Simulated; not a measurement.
C4H13AlSi⁺, that is AlEt2(SiH3) with one electron fewer. The state is a doublet with charge 1. Geometry PBE-D4/def2-SVP, that of the neutral singlet; atoms count from 1.

```xyz
19

Al    0.1142   -0.1113    0.0605
C     1.0697    0.6288    1.6311
C     0.9011    2.1332    1.8962
H     2.1483    0.3623    1.5314
H     0.7310    0.0367    2.5153
H     1.4406    2.4712    2.8073
H     1.2797    2.7465    1.0513
H    -0.1658    2.4115    2.0312
C     0.4031   -1.9872   -0.5084
C    -0.5632   -2.5666   -1.5533
H     0.4237   -2.6215    0.4092
H     1.4542   -2.0329   -0.8858
H    -0.3045   -3.6081   -1.8423
H    -1.6104   -2.5860   -1.1822
H    -0.5739   -1.9635   -2.4862
Si   -1.4226    1.3915   -1.1683
H    -2.5088    1.9259   -0.2601
H    -2.1201    0.7603   -2.3497
H    -0.6963    2.6091   -1.6972
```

(1) Estimate the Mulliken populations from the PBE0/def2-TZVP orbitals of the program.

(2) Where does the spin sit?

(3) And the Mayer bond orders between heavy atoms (over 0.3)?

Results:

(1) 
```json
{"atom": "Al1", "charge (e)": "0.55", "spin (α − β)": "0.15"}
{"atom": "C2", "charge (e)": "-0.35", "spin (α − β)": "0.16"}
{"atom": "C3", "charge (e)": "-0.39", "spin (α − β)": "0.00"}
{"atom": "H4", "charge (e)": "0.19", "spin (α − β)": "0.01"}
{"atom": "H5", "charge (e)": "0.18", "spin (α − β)": "0.01"}
{"atom": "H6", "charge (e)": "0.18", "spin (α − β)": "0.01"}
{"atom": "H7", "charge (e)": "0.15", "spin (α − β)": "0.00"}
{"atom": "H8", "charge (e)": "0.15", "spin (α − β)": "0.00"}
{"atom": "C9", "charge (e)": "-0.36", "spin (α − β)": "0.13"}
{"atom": "C10", "charge (e)": "-0.39", "spin (α − β)": "0.00"}
{"atom": "H11", "charge (e)": "0.18", "spin (α − β)": "0.01"}
{"atom": "H12", "charge (e)": "0.18", "spin (α − β)": "0.01"}
{"atom": "H13", "charge (e)": "0.18", "spin (α − β)": "0.01"}
{"atom": "H14", "charge (e)": "0.15", "spin (α − β)": "0.00"}
{"atom": "H15", "charge (e)": "0.14", "spin (α − β)": "0.00"}
{"atom": "Si16", "charge (e)": "0.00", "spin (α − β)": "0.40"}
{"atom": "H17", "charge (e)": "0.09", "spin (α − β)": "0.03"}
{"atom": "H18", "charge (e)": "0.09", "spin (α − β)": "0.03"}
{"atom": "H19", "charge (e)": "0.09", "spin (α − β)": "0.03"}
```
Mulliken values depend strongly on the basis.

(2) Summed by element: Al 0.15, C 0.29, H 0.16, Si 0.40, of 1 unpaired in all. Largest on single atoms: Si16 0.40, C2 0.16, Al1 0.15.

(3) Al1–C2 0.97 (1.98 Å); Al1–C9 1.00 (1.98 Å); Al1–Si16 0.61 (2.48 Å); C2–C3 1.01 (1.54 Å); C9–C10 1.01 (1.54 Å).
